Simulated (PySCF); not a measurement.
B(Cl)(GeH3)2 (BClGe2H6), SMILES Cl[B]([GeH3])[GeH3]. Atoms are numbered in the order given.

```xyz
10

B     -0.3923    -0.2244     0.0005
Cl    -1.9218    -1.0895    -0.0061
Ge    -0.2459     1.5379    -1.0916
H      0.1970     1.1782    -2.5306
H     -1.5890     2.2929    -1.1851
H      0.8238     2.4874    -0.5085
Ge     1.1945    -1.0003     1.0948
H      1.2095    -0.3072     2.4790
H      1.0835    -2.5223     1.3246
H      2.5497    -0.6916     0.4201
```

Coordinates come from a B3LYP-D3(BJ)/def2-SVP optimisation. The structure was generated by enumeration, and PubChem lists no compound with its InChIKey, so it may never have been made.

Computed with PBE/def2-TZVP run with PySCF.

ESP charges are fitted to the potential on shells at 1.4 to 2.0 van der Waals radii. Atomic charges (e):

| atom | meta-Löwdin | IAO | ESP fit | Mulliken |
|---|---|---|---|---|
| B1 | -0.15 | -0.22 | 0.21 | 0.11 |
| Cl2 | 0.00 | 0.02 | -0.08 | -0.05 |
| Ge3 | 0.17 | 0.27 | -0.04 | -0.05 |
| H4 | -0.02 | -0.05 | -0.01 | 0.01 |
| H5 | -0.03 | -0.06 | -0.02 | 0.00 |
| H6 | -0.04 | -0.06 | -0.01 | 0.00 |
| Ge7 | 0.17 | 0.27 | -0.04 | -0.05 |
| H8 | -0.02 | -0.05 | 0.00 | 0.01 |
| H9 | -0.03 | -0.06 | -0.02 | 0.00 |
| H10 | -0.03 | -0.06 | -0.01 | 0.01 |
